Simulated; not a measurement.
The numbers below are computed, except where a source is named.
Species: Fm XCIV. Configuration: [He] 2s2 2p3.

Code: a radial shooting solver on a logarithmic mesh with Libxc functionals. Model: Dirac Kohn-Sham, exchange-only PBE, spin-unpolarised, spherical densities, finite nucleus; open shells fill j = l - 1/2 first; Fermi nuclear charge, rms radius 5.89 fm (estimated from 0.836 A^(1/3) + 0.57 fm).

Energy parts (eV):
part                   energy
total              -510608.82
kinetic             739217.47
electron-nucleus  -1264876.59
Hartree              19506.25
exchange             -4455.95

Orbitals (lengths in bohr, moments of r in powers of bohr; r(max) is where P^2 peaks):
| orbital | occ. | eigenvalue (eV) | r(max) |
|---|---|---|---|
| 1s1/2 | 2 | -154224.9 | 0.006915 |
| 2s1/2 | 2 | -38341.03 | 0.04197 |
| 2p1/2 | 2 | -37805.41 | 0.02897 |
| 2p3/2 | 1 | -31606.35 | 0.03866 |
| 3s1/2 | 0 | -15954.64 | 0.1130 |
| 3p1/2 | 0 | -15781.17 | 0.1028 |
| 3p3/2 | 0 | -13987.64 | 0.1192 |

The highest occupied level is 2p3/2 at -31606 eV. The electron density at the nucleus is 1.161e+07 e/bohr^3.

Timing: the run behind this needed 0.04 s on one thread (processor not recorded).
